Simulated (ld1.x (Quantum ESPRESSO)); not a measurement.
Building the TM potential for Ra (Z = 88) (PBEsol, scalar-relativistic).

radium, norm-conserving Troullier–Martins (Kleinman–Bylander form), made with ld1.x (Quantum ESPRESSO) 7.5 (PBEsol, scalar-relativistic). Core [Rn], reference 6d0 7s2 7p0. Waves: 7s (bound): rc 1.80 bohr; 6d (bound, empty): rc 3.75 bohr; 7p (bound, empty): rc 3.55 bohr. Local part: the p channel. Core correction: Bessel-smoothed model core inside 1.25 bohr.

All-electron outer shells of the reference configuration (PBEsol, scalar-relativistic, ld1.x):

```csv
shell,level (eV),outermost node (bohr),outermost maximum (bohr)
6s,-35.03,0.86,1.51
6p,-16.60,0.98,1.84
7s,-3.31,2.00,4.10
6d,-1.33,1.22,3.03
7p,-0.99,2.56,5.67
```

Q: Does this generation succeed?

A: No. ld1.x (Quantum ESPRESSO) 7.5 stopped with "run_pseudo: Errors in PS-KS equation": the pseudo-atom solver did not find the valence states with the expected number of nodes, which is the usual sign of a ghost state. The 7s radius of 1.80 bohr lies inside the outermost node of the all-electron wave at 2.00 bohr. Before that it printed "Warning: n=1, l=0 expected 0 nodes, found 1".

Timing: the run behind this lasted 0.41 s of wall time on one thread (processor not recorded).
